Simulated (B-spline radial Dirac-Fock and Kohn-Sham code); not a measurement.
X-ray scattering factor of Cf⁵⁰⁺

System: Cf⁵⁰⁺, [Kr] 4d10 4f2.

The run's input, task.json:

```json
{"items": [{
  "Z": 98,
  "q": 50,
  "cfg": [[1, 0, 2], [2, 0, 2], [2, 1, 6], [3, 0, 2], [3, 1, 6], [3, 2, 10], [4, 0, 2], [4, 1, 6], [4, 2, 10], [4, 3, 2]],
  "A": 251,
  "rrms": 5.8435,
  "do": ["scatter"],
  "s": [0.0, 0.05, 0.1, 0.15, 0.2, 0.25, 0.3, 0.35, 0.4, 0.45, 0.5, 0.6, 0.7, 0.8, 0.9, 1.0, 1.1, 1.2, 1.4, 1.6, 1.8, 2.0, 2.5, 3.0, 3.5, 4.0, 5.0, 6.0],
  "pz": [0, 0.1, 0.14, 0.21, 0.3, 0.43, 0.62, 0.89, 1.3, 1.9, 2.7, 3.8, 5.5, 8.0, 11.0, 17.0, 24.0, 34.0, 50.0, 71.0, 100.0],
  "hv_scatter": [2000, 5000, 8047.8, 10000, 50000, 100000, 200000, 1000000]
}]}
```

Run with: `python xray_run.py task.json out`

Calculated with an atomic code on a B-spline grid, using Dirac-Fock densities. f₀ is the Fourier transform of the spherical electron density, S the Waller-Hartree incoherent function, and s = sin θ/λ. The electron scattering factor follows from the Mott-Bethe formula f_e = 0.023934 Å⁻¹·(Z − f₀)/s².

```csv
s (Å⁻¹),f₀,S,f_e (Å)
0,48.000,0.000,–
0.05,47.958,0.033,479.083
0.1,47.832,0.133,120.072
0.15,47.623,0.297,53.587
0.2,47.334,0.523,30.316
0.25,46.965,0.810,19.544
0.3,46.520,1.154,13.690
0.35,46.003,1.550,10.159
0.4,45.418,1.994,7.866
0.45,44.768,2.481,6.292
0.5,44.059,3.007,5.164
0.6,42.485,4.152,3.691
0.7,40.739,5.389,2.797
0.8,38.867,6.681,2.211
0.9,36.917,7.995,1.805
1,34.932,9.306,1.509
1.1,32.955,10.596,1.287
1.2,31.021,11.852,1.113
1.4,27.399,14.245,0.862
1.6,24.232,16.475,0.690
1.8,21.589,18.557,0.564
2,19.457,20.506,0.470
2.5,15.870,24.796,0.315
3,13.632,28.217,0.224
3.5,11.791,30.873,0.168
4,10.070,32.979,0.132
5,7.283,36.197,0.087
6,5.669,38.596,0.061
```

f₀ starts at the number of electrons, 48, and has fallen to half at s ≈ 1.62 Å⁻¹. The sum of ⟨r²⟩ over the electrons is 2.285 bohr². For an ion f_e diverges as s goes to zero, because of the net charge.
